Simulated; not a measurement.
`CC[SiH2][SiH3]` + `[SnH4]` → `CC[SiH2][SnH3]` + SiH₄  (formal exchange of groups at the Si–Si bond)

Computed with an electronic-structure code on PBE0-D4/def2-TZVP structures; ΔE is electronic, products minus reactants. CCSD(T)/CBS adds triple-zeta CCSD(T) − MP2 to the extrapolated MP2 energy (def2 sets, frozen cores). This one scheme is used for every species. Functionals use def2-TZVPP. Elements past krypton have def2 core potentials. For Sn outer-core shells are correlated without core-valence functions, which leaves a few kJ/mol of doubt a bond. Each species was taken in one conformer, which may not be the lowest.

```
        level  ΔE (kJ/mol)
      ωB97M-V        -28.1
MP2/CBS(def2)        -40.0
```

(1) What does CCSD(T)/CBS give? (Estimate.)

Largest T1 diagnostic among the species: 0.013.

## Answers

(1) The program gave: -32.9 kJ/mol. The listed levels differ from it by 4.8, -7.1 kJ/mol.

CCSD(T)/CBS has its own doubt, a few kJ/mol and more with outer-core shells, so smaller differences from it don't rank the levels.

Wall-clock times of runs on species here: PBE0-D4/def2-TZVP vibrational analysis (3 runs), 9 s to 3.1 min each. They ran on 2 to 4 threads of AMD EPYC 7R13 or Arm Neoverse V1 (where recorded). Some shared hosts; development build.
